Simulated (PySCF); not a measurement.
An unknown is described by computed data only.

Formula: C4H11NSi.

| Quantity | Value |
| --- | --- |
| Rotational structure | rotational constants A, B, C: 7.787, 1.444, 1.364 GHz [PBE0-D3(BJ)/def2-SVP] |
| NMR, other nuclei | isotropic shieldings of nuclei other than C and H, by class: 244 (1 N), 442 (1 Si) ppm [GIAO KT2/pcSseg-1] |
| 13C NMR | chemical shifts (computed TMS as zero) by class: 36.1 (1 C), 19.1 (1 C), 13.4 (1 C), 8.4 (1 C) ppm [GIAO KT2/pcSseg-1] |
| 1H NMR | chemical shifts (computed TMS as zero) by class: 4.14 (1 H), 2.78 (3 H), 1.15 (1 H), 1.11 (1 H), 1.11 (3 H), 0.12 (1 H), -0.01 (1 H) ppm [GIAO KT2/pcSseg-1] |
| Polarisability | 84.3 au [wB97X-D/def2-SVPD] |
| Dipole | 1.30 D [wB97X-D/def2-SVPD] |
| Valence photoelectron | vertical ionisation energy: 8.40 eV [ΔSCF wB97X-D/def2-SVPD] |
| UV, strongest line | among the 10 lowest singlet transitions: S4 at 6.57 eV (189 nm, f = 0.155) [TDDFT wB97X-D/def2-SVPD] |
| Triplet | lowest triplet excitation (Tamm–Dancoff): 5.29 eV [TDA wB97X-D/def2-SVPD] |

The electronic properties come from PySCF, for the isolated species, density fitting. Levels stand in brackets. Geometry: PBE0-D3(BJ)/def2-SVP, one conformer, isolated molecule. NMR values are class means; diastereotopic atoms form classes of their own.

Task: Propose a structure and show how it fits.

Result: Numbering: `[CH3:1][NH:2][Si@@H:3]1[CH2:4][C@H:5]1[CH3:6]`. Its formula, C4H11NSi, gives 1 degree of unsaturation: 1 ring and 0 π bonds in the structure found. 4 carbons fall into 4 classes; from least to most shielded: N-methyl carbon [C1] (36.1 ppm), methyl carbon [C6] (19.1 ppm), ring sp3 carbon bound to silicon [C5] (13.4 ppm), ring sp3 carbon bound to silicon [C4] (8.4 ppm). Hydrogen classes from least to most shielded: 1 H on an SiH silicon, Si3 (4.14 ppm), 3 H on an N-methyl carbon, C1 (2.78 ppm, a mean of values up to 0.5 ppm apart in this geometry), 1 H on an sp3 carbon bound to silicon, C5 (1.15 ppm), 1 H on an sp3 carbon bound to silicon, C4 (1.11 ppm), 3 H on a methyl carbon, C6 (1.11 ppm, a mean of values up to 1.2 ppm apart in this geometry), 1 H on a silicon-bound nitrogen, N2 (0.12 ppm), 1 H on an sp3 carbon bound to silicon, C4 (-0.01 ppm). The other shieldings belong to: 244 ppm, silicon-bound nitrogen [N2]; 442 ppm, SiH silicon [Si3]. The first electron is taken from the HOMO, whose largest Löwdin shares are 0.28 on an sp3 carbon bound to silicon, 0.26 on the SiH silicon, 0.18 on an sp3 carbon bound to silicon and 0.06 on the methyl carbon. The optimised geometry has point group C1 and is an asymmetric top. Structure: `CN[Si@@H]1C[C@H]1C`. Computed isomers that give other values at the same levels: `CN1CCC[SiH2]1` (vertical ionisation energy: 8.06 eV); `CN([SiH3])C1CC1` (rotational constant A: 4.450 GHz; this holds for the one conformer computed); `CN[C@@H]1CC[SiH2]1` (rotational constant A: 4.709 GHz; this holds for the one conformer computed). The assignments are read from this structure; whether some other isomer fits the data as well wasn't checked. The mirror image fits equally.

Shape of the structure used: `[CH3:1][NH:2][Si@@H:3]1[CH2:4][C@H:5]1[CH3:6]`: C1–N2–Si3–C4 -69°.

Wall-clock times with 17 atoms in the input: KT2/pcSseg-1 NMR shielding, 32 s; TDDFT wB97X-D/def2-SVPD (2 runs), 39 s to 2.6 min each; PBE0-D3(BJ)/def2-SVP geometry optimisation (3 runs), 37 s to 2.7 min each. They ran on one thread of AMD EPYC 9R45 or Intel Xeon at 2.5 GHz (where recorded). The times give a sense of scale, and aren't a controlled comparison. Some hosts were shared, so the times are rough.
